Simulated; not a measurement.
The numbers below are computed, except where a source is named.
At53+, configuration [Ar] 3d9.5 4s2 4p2 5p0.5 (fractional occupations, a model configuration).

Code: a radial shooting solver on a logarithmic mesh with Libxc functionals. Model: scalar-relativistic Kohn-Sham, Wu-Cohen GGA, spin-polarised, spherical densities, finite nucleus; open shells are filled with parallel spins first (spin-orbit coupling, left out, can overturn this in heavy ions); Fermi nuclear charge, rms radius 5.5391 fm.

Energy parts (Ry):
| part | energy |
|---|---|
| total | -41256.1289 |
| kinetic | 47684.3067 |
| electron-nucleus | -95607.6145 |
| Hartree | 7249.2107 |
| exchange-correlation | -582.0317 |

Orbitals (lengths in bohr, moments of r in powers of bohr; <r^-3> diverges for s and p1/2):
| orbital | occ. | eigenvalue (Ry) | <r^-3> | <1/r> |
|---|---|---|---|---|
| 1s up | 1 | -7267.585 | - | 107.2 |
| 1s down | 1 | -7267.357 | - | 107.2 |
| 2s up | 1 | -1497.229 | - | 25.25 |
| 2s down | 1 | -1496.935 | - | 25.26 |
| 2p up | 3 | -1307.325 | 34310 | 21.90 |
| 2p down | 3 | -1307.002 | 34310 | 21.90 |
| 3s up | 1 | -520.0360 | - | 9.540 |
| 3s down | 1 | -519.6239 | - | 9.539 |
| 3p up | 3 | -465.6416 | 8469 | 8.584 |
| 3p down | 3 | -465.2079 | 8467 | 8.584 |
| 3d up | 5 | -415.0577 | 1011 | 8.031 |
| 3d down | 4.5 | -414.6035 | 1011 | 8.032 |
| 4s up | 1 | -253.3707 | - | 4.692 |
| 4s down | 1 | -252.3155 | - | 4.697 |
| 4p up | 2 | -232.7831 | 2956 | 4.322 |
| 4p down | 0 | -231.7167 | 2961 | 4.325 |
| 5p up | 0.5 | -139.8088 | 1371 | 2.606 |
| 5p down | 0 | -139.0946 | 1370 | 2.604 |

The highest occupied level is 5p up at -1902.2 eV. The configuration is held as typed, so some empty levels lie below it. Summed over all electrons, <r^2> = 1.186 bohr^2, which gives a Langevin (diamagnetic) susceptibility term of -0.939 x 10^-6 cm^3/mol.

Cost: the calculation behind this took 0.18 s of wall time on one thread (processor not recorded).
